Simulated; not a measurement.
The einsteinium ion Es2+, 97 electrons, occupied as [Xe] 4f14 5d10 5f11 6s1 6p6 7s1 (not the ground configuration).

Method: scalar-relativistic Kohn-Sham, PW91, spin-polarised, spherical densities, point nucleus; open shells are filled with parallel spins first (spin-orbit coupling, left out, can overturn this in heavy ions); computed with a radial shooting solver on a logarithmic mesh with Libxc functionals.

Energy parts (hartree):
part                       energy
total                 -33830.7760
kinetic                41331.3055
electron-nucleus      -87001.6002
Hartree                12381.9719
exchange-correlation    -542.4532

Orbitals (lengths in bohr, moments of r in powers of bohr; r(max) is where P^2 peaks; r(90%) holds 90 % of the orbital's charge):
orbital  occ.  eigenvalue (hartree)  r(90%)    r(max)
1s up       1             -5123.091  0.0227  0.007034
1s down     1             -5123.087  0.0227  0.007034
2s up       1             -986.4226  0.0801   0.04287
2s down     1             -986.4198  0.0801   0.04287
2p up       3             -794.6591  0.0799   0.03756
2p down     3             -794.6565  0.0799   0.03756
3s up       1             -255.2757   0.194    0.1221
3s down     1             -255.2586   0.194    0.1221
3p up       3             -203.0097   0.207    0.1269
3p down     3             -202.9917   0.207    0.1269
3d up       5             -163.1328   0.195    0.1042
3d down     5             -163.1181   0.195    0.1042
4s up       1             -68.26033   0.405    0.2709
4s down     1             -68.24740   0.405    0.2709
4p up       3             -51.26569   0.446    0.2936
4p down     3             -51.25407   0.446    0.2936
4d up       5             -36.07943   0.472    0.2961
4d down     5             -36.06645   0.471    0.2961
4f up       7             -20.62329   0.476    0.2536
4f down     7             -20.60507   0.476    0.2536
5s up       1             -16.19822   0.813    0.5525
5s down     1             -16.14702   0.812    0.5522
5p up       3             -10.78207   0.931    0.6191
5p down     3             -10.71724   0.929    0.6185
5d up       5              -5.62038    1.10    0.6912
5d down     5              -5.54145    1.10    0.6900
5f up       7              -0.94153    1.76    0.8462
5f down     4              -0.85377    1.78    0.8431
6s up       1              -2.91327    1.79     1.157
6s down     0              -2.82206    1.80     1.159
6p up       3              -1.63401    2.28     1.402
6p down     3              -1.56176    2.30     1.410
7s up       1              -0.66020    4.43     2.800
7s down     0              -0.62001    4.41     2.846

The highest occupied level is 7s up at -17.965 eV. The configuration is held as typed, so some empty levels lie below it. Spin moment in Bohr magnetons: 5.

Run on one thread of a shared host, so times are rough (Arm Neoverse N1): 0.54 s of CPU time, 0.55 s wall, 16 iterations on 2626 mesh points.
